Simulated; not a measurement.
Reactions of C₂H₈N₂Si, SMILES `C1NC[SiH2]N1`.

Computed with an electronic-structure code on PBE0-D4/def2-TZVP structures; ΔE is electronic, products minus reactants. CBS: MP2 limit from def2 TZ/QZ plus the TZ coupled-cluster correction, frozen cores. This one scheme is used for every species, atoms too. DFT in def2-TZVPP. Open shells (•) are unrestricted, without spin–orbit coupling. Spin–orbit coupling would lower the free atoms: a little for C, Si. One conformer a species, not always the lowest.

```json
{"reaction": "`C1NC[SiH2]N1` → `C=N[SiH2]NC`", "r2SCAN-D4 (kJ/mol)": "-16", "MP2/CBS(def2) (kJ/mol)": "-15", "HF/CBS(def2) (kJ/mol)": "-47", "PBE0-D4 (kJ/mol)": "-1", "CCSD(T)/CBS(def2) (kJ/mol)": "-21"}
{"reaction": "`C1NC[SiH2]N1` → 2 C• + 8 H• + 2 N• + Si•", "r2SCAN-D4 (kJ/mol)": "4737", "MP2/CBS(def2) (kJ/mol)": "4802", "HF/CBS(def2) (kJ/mol)": "3350", "PBE0-D4 (kJ/mol)": "4769", "CCSD(T)/CBS(def2) (kJ/mol)": "4749"}
{"reaction": "`C1NC[SiH2]N1` → `NC(N)=C[SiH3]`", "r2SCAN-D4 (kJ/mol)": "19", "MP2/CBS(def2) (kJ/mol)": "39", "HF/CBS(def2) (kJ/mol)": "27", "PBE0-D4 (kJ/mol)": "30", "CCSD(T)/CBS(def2) (kJ/mol)": "35"}
{"reaction": "`C1NC[SiH2]N1` → `NC/N=C/[SiH3]`", "r2SCAN-D4 (kJ/mol)": "128", "MP2/CBS(def2) (kJ/mol)": "139", "HF/CBS(def2) (kJ/mol)": "111", "PBE0-D4 (kJ/mol)": "137", "CCSD(T)/CBS(def2) (kJ/mol)": "125"}
```

Largest T1 diagnostic: 0.012, for `NC(N)=C[SiH3]`.

Wall times of runs on species here (13 atoms): PBE0-D4/def2-TZVPP single point (4 runs), 2.6 to 3.5 s each; r2SCAN-D4/def2-TZVPP single point (4 runs), 4.4 to 6 s each; PBE0-D4/def2-TZVP vibrational analysis, 3.6 min; CCSD(T)/def2-TZVPP single point (4 runs), 3.1 to 4.1 min each. They ran on 4 threads of Arm Neoverse V1 or Arm Neoverse V2 (where recorded). Some hosts were shared, so the times are rough. The program was a development build.
